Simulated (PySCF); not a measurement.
C6H14P (charge +1).
Z-matrix (Å and degrees, PBE0-D3(BJ)/def2-SVP geometry), rows numbered from 1:
```
C 
C   1  1.3370
P   2  1.7804  1  122.03
C   3  1.8385  2  115.18  1   116.93
C   4  1.5302  3  107.52  2   -60.97
C   4  1.5314  3  106.71  2   179.02
C   4  1.5315  3  107.50  2    59.30
H   1  1.0948  2  122.90  3     0.72
H   1  1.0947  2  120.40  3  -179.50
H   2  1.0957  1  121.68  3   179.65
H   3  1.4135  2  109.62  1  -120.28
H   3  1.4119  2  107.67  1    -6.17
H   5  1.1009  4  112.27  3   -61.98
H   5  1.1004  4  112.25  3    61.00
H   5  1.1008  4  108.44  3   179.60
H   6  1.1007  4  112.39  3   -62.22
H   6  1.1009  4  112.40  3    61.09
H   6  1.1010  4  108.37  3   179.40
H   7  1.1012  4  112.48  3    58.98
H   7  1.1007  4  108.33  3   177.29
H   7  1.1005  4  112.34  3   -64.53
```

Computed with PySCF at PBE0/pcSseg-1 and B3LYP/def2-SVPD, non-relativistic, on one gas-phase PBE0-D3(BJ)/def2-SVP geometry that isn't relaxed in the solvent. The solvent is an IEF-PCM continuum (van der Waals radii × 1.2). Only the electrostatic response of the medium enters.

Gas phase at PBE0/pcSseg-1: HOMO -12.99 eV, LUMO -5.66 eV.

Question: What does the continuum do to the energy and the frontier levels at PBE0/pcSseg-1 in cyclohexane and chloroform?

Answer: 
```tsv
solvent	ε	E(solvent) − E(gas) (kcal/mol)	polarisation term (kcal/mol)	distortion of the solute (kcal/mol)	HOMO (eV)	LUMO (eV)
cyclohexane	2.017	-27.03	-27.22	0.19	-10.84	-3.49
chloroform	4.711	-42.72	-43.40	0.68	-9.63	-2.27
```

Polarisation term: ½ Σ q·V over the induced surface charges. Distortion: the rise of the solute's own energy as its density leaves the gas-phase optimum. From cyclohexane to chloroform the lowering changes by a factor 1.58, Born's factor 1 − 1/ε by 1.56 and ε itself by 2.3.

Question: Which radius a makes Born's formula ΔE = −(q²/2a)(1 − 1/ε) give the value in chloroform?

Answer: a = q²(1 − 1/ε)/(2|ΔE|) = 3.06 Å, with q = +1 e and |ΔE| = 0.0681 Eh; the farthest nucleus lies 4.12 Å from the centroid of the nuclei. The formula assumes a point charge at the centre of a sphere.

Question: Which IAO charges (PBE0/pcSseg-1) respond most in chloroform (means over atoms taken as equivalent)?

Answer: 
```tsv
atoms	environment	gas (e)	solvent (e)	change
C1	terminal =CH2 carbon	-0.199	-0.213	-0.014
H11/H12	P–H hydrogen	+0.037	+0.050	+0.013
P3	phosphonium phosphorus	+0.892	+0.900	+0.008
H9	vinylic hydrogen	+0.201	+0.192	-0.009
C2	alkene CH carbon	-0.394	-0.387	+0.007
H13 (×9)	methyl hydrogen	+0.160	+0.157	-0.003
```

Question: Which Mayer bond orders change most in chloroform?

Answer: 
```json
{"bond": "C1–C2", "length (Å)": "1.337", "gas": "1.913", "solvent": "1.924", "change": "+0.011"}
{"bond": "P3–C4", "length (Å)": "1.838", "gas": "0.918", "solvent": "0.924", "change": "+0.006"}
{"bond": "C4–C6", "length (Å)": "1.531", "gas": "0.989", "solvent": "0.995", "change": "+0.006"}
{"bond": "C4–C7", "length (Å)": "1.531", "gas": "0.977", "solvent": "0.983", "change": "+0.006"}
{"bond": "C2–P3", "length (Å)": "1.780", "gas": "1.005", "solvent": "0.999", "change": "-0.006"}
{"bond": "C4–C5", "length (Å)": "1.530", "gas": "0.980", "solvent": "0.985", "change": "+0.005"}
{"bond": "C1–H8", "length (Å)": "1.095", "gas": "0.948", "solvent": "0.944", "change": "-0.004"}
{"bond": "P3–H12", "length (Å)": "1.412", "gas": "0.929", "solvent": "0.926", "change": "-0.003"}
```

Gas phase at B3LYP/def2-SVPD: HOMO -12.75 eV, LUMO -5.85 eV.

Question: What does the continuum do to the energy and the frontier levels at B3LYP/def2-SVPD in chloroform?

Answer: 
| solvent | ε | E(solvent) − E(gas) (kcal/mol) | polarisation term (kcal/mol) | distortion of the solute (kcal/mol) | HOMO (eV) | LUMO (eV) |
| --- | --- | --- | --- | --- | --- | --- |
| chloroform | 4.711 | -42.78 | -43.58 | 0.80 | -9.37 | -2.46 |

Question: How does the static polarisability (B3LYP/def2-SVPD, frozen core, with the continuum's full static response) change?

Answer: 
| medium | isotropic (au) | principal values (au) | ⟨r²⟩ of the electrons (bohr²) |
| --- | --- | --- | --- |
| gas | 92.9 | 81.3, 83.1, 114.3 | 1105.2 |
| chloroform | 117.4 | 103.8, 106.2, 142.1 | 1107.9 |

The isotropic value in chloroform is 1.26 times the gas-phase one; no cavity-field correction is applied. ⟨r²⟩ is taken about the centre of nuclear charge.

Hardware: one thread, Arm Neoverse V2 (aarch64), no GPU (shared host). Cost: 31 s, 1.1 GiB resident at most. This is the whole shielding run at PBE0/pcSseg-1 in chloroform, SCF included.
